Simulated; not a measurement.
Ideal-gas functions of `C#[C][SnH2][F]` at 298.15 K and 1 bar, from a frequency run at PBE0-D4/def2-TZVP.

Molar mass 164.76 g/mol, point group Cs (symmetry number 1), electronic degeneracy 1, moments of inertia 56.669, 195.507, 243.765 u Å². Harmonic wavenumbers (cm⁻¹, unscaled): 108, 184, 260, 463, 464, 526, 613, 656, 689, 724, 738, 1992, 1996, 2151, 3461.

Use S(trans) = R[1.5 ln M + 2.5 ln T − 1.1517]; rotational temperatures θ = 24.2544 K / I; S(rot) = R[ln(√π/σ · √(T³/θAθBθC)) + 1.5]; for each mode x = 1.438777 ν̃/T, S = R[x/(eˣ − 1) − ln(1 − e⁻ˣ)] and H = RT x/(eˣ − 1); 1 cm⁻¹ = 0.0119627 kJ/mol; R = 8.31446 J/(mol·K).

Task: By hand: the entropy, in J/(mol·K).

Result: Translation 172.5. Rotation: θ = 0.428, 0.1241, 0.0995 K, giving 110.1. Vibration, mode by mode: 13.83, 9.57, 6.95, 3.17, 3.16, 2.49, 1.79, 1.52, 1.34, 1.17, 1.11, 0.01, 0.01, 0.00, 0.00, in all 46.1. Electronic 0.0. Sum 328.7 J/(mol·K).

Task: By hand: H − E and G − E in kJ/mol, counted from the electronic energy.

Result: Zero-point energy ½ × 15025 × 0.0119627 = 89.9; thermal vibration 8.1; translation, rotation and pV give 4 RT = 9.9. H − E = 107.9 kJ/mol, and G − E = 107.9 − 298.15 × 328.7/1000 = 9.9 kJ/mol.

Vibration gives 14 % of the entropy, 13.8 J/(mol·K) of it from the mode under 150 cm⁻¹: soft modes count most, and the harmonic formula is weakest for them.

Wall-clock times of runs on this molecule (7 atoms): PBE0-D4/def2-TZVP relaxation, 35 s; PBE0-D4/def2-TZVP vibrational analysis, 3.2 min. They ran on 2 threads (processor not recorded). The program was a development build.
